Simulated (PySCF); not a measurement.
## Computed structure and properties of ThO2(N2)4

System: ThO2(N2)4 (singlet); start: template (D4h). Method: PySCF 2.14.0, RKS r2SCAN, Th Stuttgart RSC 1997 with ECP60, O def2-SVP, N def2-SVP; non-relativistic Hamiltonian with scalar-relativistic core potentials where named; density fitting; no spin-orbit coupling.

Input of the relaxation:

```python
mol = gto.M(atom='''
Th    -0.00000     0.00000     0.00000
O      0.00000    -0.00000     1.82480
O     -0.00000     0.00000    -1.82480
N      2.45020    -0.00000    -0.00000
N      3.56020    -0.00000    -0.00000
N      0.00000     2.45020     0.00000
N      0.00000     3.56020     0.00000
N     -2.45020     0.00000     0.00000
N     -3.56020     0.00000     0.00000
N     -0.00000    -2.45020    -0.00000
N     -0.00000    -3.56020    -0.00000''',
    basis={'Th': 'Stuttgart RSC 1997', 'O': 'def2-SVP', 'N': 'def2-SVP'},
    ecp={'Th': 'Stuttgart RSC 1997'},
    charge=0, spin=0)
mf = dft.RKS(mol, xc='R2SCAN')
mf.grids.atom_grid = (50, 194)  # f atoms: unpruned, at least (60, 302)
mf = mf.density_fit()  # fitting sets: Th AutoAux, O def2-universal-JKFIT, N def2-universal-JKFIT
mf.conv_tol = 1e-08; mf.max_cycle = 55
mf.kernel(dm0)  # dm0: converged density of the start geometry
# quasi-Newton relaxation in Cartesian coordinates to a largest gradient under 0.00045 Eh/bohr, steps kept in the point group
```

Run from Python with OMP_NUM_THREADS=4; the lines above give its settings. Where DIIS fails, smearing, a level shift and second-order steps follow.
It took 2.4 min on 4 threads of Arm Neoverse V2, on a shared host, from the converged density of the start.

Course of the relaxation:

| step | energy above end (eV) | largest force component within the symmetry (eV/Å) |
| --- | --- | --- |
| 0 | 1.4966 | 3.700 |
| 1 | 0.7426 | 0.987 |
| 2 | 0.3891 | 1.836 |
| 3 | 0.1674 | 1.249 |
| 4 | 0.0571 | 0.581 |
| 5 | 0.0076 | 0.105 |
| 6 | 0.0007 | 0.044 |
| 7 | 0.0001 | 0.022 |
| 8 | 0.0000 | 0.003 |

Relaxed geometry (D4h):

```xyz
11

Th    0.0000    0.0000    0.0000
O     0.0000    0.0000    1.9193
O     0.0000    0.0000   -1.9193
N     2.8314    0.0000    0.0000
N     3.9358    0.0000    0.0000
N     0.0000    2.8314    0.0000
N     0.0000    3.9358    0.0000
N    -2.8314    0.0000    0.0000
N    -3.9358    0.0000    0.0000
N     0.0000   -2.8314    0.0000
N     0.0000   -3.9358    0.0000
```

| contact | Å |
| --- | --- |
| Th1–O2 (O) | 1.919 |
| Th1–O3 (O) | 1.919 |
| Th1–N4 (N2) | 2.831 |
| Th1–N6 (N2) | 2.831 |
| Th1–N8 (N2) | 2.831 |
| Th1–N10 (N2) | 2.831 |

On the finer grid (75, 302):

* HOMO: -4.40 eV
* LUMO: -3.52 eV
* Dipole about the centre of mass: 0.00 D
* Set of Mulliken populations of Th1 outside the core potential: s 4.11, p 12.23, d 11.57, f 1.44
* D3(BJ) dispersion energy (not in the energies): -0.099 eV

| atom | Mulliken (e) | Löwdin (e) | spin (e) |
| --- | --- | --- | --- |
| Th1 | 0.65 | -1.43 | 0.00 |
| O2 | -0.45 | 0.02 | 0.00 |
| O3 | -0.45 | 0.02 | 0.00 |
| N4 | 0.05 | 0.22 | 0.00 |
| N5 | 0.01 | 0.13 | 0.00 |
| N6 | 0.05 | 0.22 | 0.00 |
| N7 | 0.01 | 0.13 | 0.00 |
| N8 | 0.05 | 0.22 | 0.00 |
| N9 | 0.01 | 0.13 | 0.00 |
| N10 | 0.05 | 0.22 | 0.00 |
| N11 | 0.01 | 0.13 | 0.00 |

The gap is small, and the closed shell wasn't tested for a lower spin-broken solution.

No frequency check is given for this geometry.

Rigid scan of O along the line from its metal:

| distance to O2 (Å) | energy (eV) |
| --- | --- |
| 1.62 | 2.138 |
| 1.72 | 0.803 |
| 1.82 | 0.172 |
| 1.92 | 0.000 |
| 2.02 | 0.130 |
| 2.12 | 0.454 |
| 2.22 | 0.898 |
| 2.37 | 1.681 |

Taking off one N2 (charge 0, singlet; the rest: singlet) in vacuum, both parts rigid, costs 0.34 eV; the small basis without counterpoise inflates it.

Rigid scan of N2 along the line from its metal:

distance to N4 (Å), energy (eV) and a bar:
```
     2.53      0.136 ###############
     2.63      0.052 ######
     2.73      0.012 #
     2.83      0.000 
     2.93      0.006 #
     3.03      0.023 ###
     3.23      0.070 ########
     3.53      0.141 ################
     3.93      0.212 ########################
     4.43      0.263 ##############################
```

One start shape was tried, so this needn't be the lowest isomer.
